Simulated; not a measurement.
Exchange energies: the exact (Fock) value of the Kohn-Sham orbitals and density-functional approximations, as 100 (|E| - |E exact|)/|E exact|, negative where the magnitude is too small. Species: In3+ [Kr] 4d10; Au [Xe] 4f14 5d10 6s1; He [He]; Ra+ [Rn] 7s1; P4+ [Ne] 3s1. All-electron calculation, non-relativistic Kohn-Sham, PBE, spin-polarised, spherical densities, point nucleus. Program: a radial shooting solver on a logarithmic mesh with Libxc functionals. Every spin shell is full or empty, so the densities are truly spherical. Functionals are evaluated on that one density, not self-consistently.

functional           In3+        Au        He       Ra+       P4+
exact (hartree)  -153.158  -338.083  -1.01337  -401.218  -21.2992
LDA                 -4.94     -3.78    -13.63     -3.69     -8.38
RPBE                -0.26     -0.18     +0.93     -0.27     +0.03
PW91                -0.05     +0.09     -0.51     0.00     -0.20
PW86                -0.23     -0.34     +1.12     -0.46     +0.50
WC                  -0.91     -0.59     -2.95     -0.64     -1.72
SOGGA               -2.33     -1.77     -5.56     -1.78     -3.72
G96                 +0.31     +0.50     +0.59     +0.43     +0.08
EV93                -0.30     -0.47     +5.36     -0.58     +1.43
APBE                +0.27     +0.29     +0.82     +0.19     +0.56
revTPSS             -0.94     -0.87     +0.58     -0.94     -0.41
r2SCAN              -0.11     -0.15     +0.68     -0.24     +0.04
Tao-Mo              -0.83     -0.80     +0.90     -0.87     -0.11
TASK                -2.23     -1.81     +0.68     -1.79     -2.77
MVS                 +0.07     +0.10     +0.74     +0.03     -0.23

Time and hardware: 5 timed runs behind this took 0.07 to 0.29 s of wall time each (median 0.19 s), on one thread (processor not recorded).
